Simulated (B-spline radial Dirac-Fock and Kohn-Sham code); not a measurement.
The computed values come from an atomic code on a B-spline grid: ΔSCF Dirac-Fock with Breit, self-energy and vacuum polarisation, finite nucleus, configuration average. Electron correlation is not included.

Question: Identify the element and charge state from the binding energies below (tabulated ground configuration; the least bound level is included).

| level | binding energy (eV) |
| --- | --- |
| 2s | 15782.0 |
| 2p3/2 | 13085.7 |
| 3d5/2 | 2809.8 |
| 4s | 1262.6 |
| 4p3/2 | 1022.4 |
| 4f5/2 | 527.2 |
| 5p | 438.0 |

Answer: Tl¹⁸⁺: Z = 81 with 63 electrons, [Kr] 4d10 4f14 5s2 5p1.

Question: Identify the element and charge state from the binding energies below (tabulated ground configuration; the least bound level is included).

```
level  binding energy (eV)
    K              17250.7
   L1               3314.9
   L2               3109.3
   L3               3040.1
   M1               1224.3
 M2,3               1152.9
```

Answer: Sr²⁴⁺: Z = 38 with 14 electrons, [Ne] 3s2 3p2. The hydrogen-like estimate √(E/Ry) = 35.6 for the K level lies 2.4 below Z; the outermost level, at 1152.9 eV, fixes the charge.

Question: Identify the element and charge state from the binding energies below (tabulated ground configuration; the least bound level is included).

```
level  binding energy (eV)
   1s              19382.5
   2s               3847.7
2p1/2               3629.7
2p3/2               3542.3
   3s               1463.6
   3p               1389.6
```

Answer: Zr²⁷⁺: Z = 40 with 13 electrons, [Ne] 3s2 3p1. The hydrogen-like estimate √(E/Ry) = 37.7 for the K level lies 2.3 below Z; the outermost level, at 1389.6 eV, fixes the charge.

Question: Identify the element and charge state from the binding energies below (tabulated ground configuration; the least bound level is included).

```tsv
level	binding energy (eV)
1s	182140.2
2s	45661.2
2p	39201.2
```

Answer: Bh⁹⁹⁺: Z = 107 with 8 electrons, [He] 2s2 2p4. The hydrogen-like estimate √(E/Ry) = 115.7 for the K level lies 8.7 above Z (screening lowers it, relativity raises it); the outermost level, at 39201.2 eV, fixes the charge.

Question: An atom or ion in its tabulated ground configuration has these computed binding energies (the last is its least bound level). Which is it?

| level | binding energy (eV) |
| --- | --- |
| 2s | 871.4 |
| 2p1/2 | 744.0 |
| 2p3/2 | 731.8 |
| 3p1/2 | 80.12 |
| 3p3/2 | 78.61 |
| 3d | 21.08 |
| 4s | 14.90 |

Answer: Fe⁺: Z = 26 with 25 electrons, [Ar] 3d6 4s1.
